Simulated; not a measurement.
Hg II, 79 electrons, occupied as [Kr] 4d10 4f14 5s2 5p5 5d10 6s1 7s1 (not the ground configuration).

Calculated with a radial shooting solver on a logarithmic mesh with Libxc functionals: Dirac Kohn-Sham, PBEsol, spin-unpolarised, spherical densities, finite nucleus; open shells fill j = l - 1/2 first; Fermi nuclear charge, rms radius 5.4648 fm.

Energy parts (hartree):
part                       energy
total                 -19648.9751
kinetic                22649.6642
electron-nucleus      -49507.0810
Hartree                 7575.8536
exchange-correlation    -367.4119

Orbitals (lengths in bohr, moments of r in powers of bohr; <r^-3> diverges for s and p1/2):
orbital,occ.,eigenvalue (hartree),<r^2>,<r^-3>,<r^4>,<1/r>
1s1/2,2,-3049.776,0.0003812,-,4.002e-07,97.47
2s1/2,2,-540.7530,0.005744,-,0.00005796,24.01
2p1/2,2,-519.0783,0.004055,-,0.00003432,23.98
2p3/2,4,-447.5428,0.005241,21430,0.00005387,19.41
3s1/2,2,-128.8778,0.03728,-,0.002103,8.811
3p1/2,2,-119.0668,0.03393,-,0.001828,8.727
3p3/2,4,-103.2238,0.04033,5007,0.002548,7.535
3d3/2,4,-86.89692,0.03087,876.2,0.001683,7.435
3d5/2,6,-83.50075,0.03260,722.9,0.001860,7.165
4s1/2,2,-28.90751,0.1801,-,0.04689,3.734
4p1/2,2,-24.69438,0.1833,-,0.04981,3.626
4p3/2,4,-20.86499,0.2156,1214,0.06871,3.212
4d3/2,4,-13.95867,0.2264,191.3,0.08116,3.011
4d5/2,6,-13.24443,0.2377,154.2,0.08942,2.916
5s1/2,2,-5.04947,0.9056,-,1.185,1.532
4f5/2,6,-4.35224,0.2762,32.76,0.1533,2.555
4f7/2,8,-4.19784,0.2839,31.09,0.1622,2.519
5p1/2,2,-3.64801,1.052,-,1.649,1.408
5p3/2,3,-2.96167,1.266,214.0,2.406,1.257
5d3/2,4,-1.05189,2.178,21.05,8.170,0.9594
5d5/2,6,-0.97555,2.338,16.46,9.474,0.9237
6s1/2,1,-0.73503,6.076,-,55.96,0.5522
6p1/2,0,-0.45654,9.175,-,135.0,0.4492
6p3/2,0,-0.39188,11.49,19.70,210.9,0.3987
7s1/2,1,-0.21118,37.25,-,1925,0.2141
6d3/2,0,-0.15788,35.30,0.7867,1890,0.2170
6d5/2,0,-0.15498,36.55,0.6479,2014,0.2128

The highest occupied level is 7s1/2 at -5.747 eV. The configuration is held as typed, so some empty levels lie below it. Summed over all electrons, <r^2> = 82.30 bohr^2, which gives a Langevin (diamagnetic) susceptibility term of -65.2 x 10^-6 cm^3/mol. The density falls to 0.001 e/bohr^3 at r = 4.18 bohr.

Cost: the calculation behind this needed 0.25 s on one thread of Arm Neoverse N1. The host was shared with other jobs, which can slow a run.
